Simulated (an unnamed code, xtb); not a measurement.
C3H9BFN: 6 structures ranked

6 gas-phase structures of C3H9BFN, from a drawn sample of its isomers (lower ones may exist). Each was relaxed with GFN2-xTB; where two conformers were screened, the lower at r2SCAN-D4/def2-SVP is listed:

A. `C[C@H](F)CBN`, a singlet
B. `C=C[B@-](C)([NH3+])F`, a singlet
C. `NBCCCF`, a singlet
D. `C[C@]1(F)[BH2-][NH2+]C1`, a singlet
E. `BNCCCF`, a singlet
F. `C=CC[B@H-]([NH3+])F`, a singlet

Question: Estimate their order in r2SCAN-D4/def2-SVP energy at these geometries, lowest first.

Answer: Calculated order at r2SCAN-D4/def2-SVP: B (0.0), F (22.6), A (44.0), C (68.9), E (127.5), D (212.3) kJ/mol.

Energies above the lowest of each column, in kJ/mol; the last columns are at PBE-D3(BJ)/def2-SVP geometries and were run for some of them only (a dash: not run or not comparable):

```
structure  GFN2-xTB  HF/STO-3G  r2SCAN-D4/def2-SVP  PBE-D3(BJ)/def2-SVP  CCSD(T)/def2-SVP + ΔMP2/def2-TZVPP
        B      87.2       92.0                 0.0                  0.0                                 0.0
        F      46.2      118.3                22.6                 15.5                                26.5
        A       4.2        0.0                44.0                 46.8                                56.9
        C      21.3       13.4                68.9                 68.4                                   –
        E       0.0       45.8               127.5                    –                                   –
        D      94.9      110.9               212.3                    –                                   –
```

CCSD(T)/def2-SVP + ΔMP2/def2-TZVPP puts B lowest of those it was run on; GFN2-xTB picks E, HF/STO-3G picks A. Flexible structures stand in one conformer each, not always the lowest. Frequencies (GFN2-xTB) were run for A, B, F alone. ΔMP2 is the change of the MP2 energy from the smaller to the larger basis.

Over these structures GFN2-xTB departs from r2SCAN-D4/def2-SVP by 61.5 kJ/mol on average once a common shift is removed. The r2SCAN-D4/def2-SVP energy: about 1.9 s on a shared host (unnamed code, xtb 6.7.1).

Hardware used for the timed runs behind this: 2 threads of Intel Xeon at 2.7 GHz. The machines were shared, and the unnamed code was a development build.
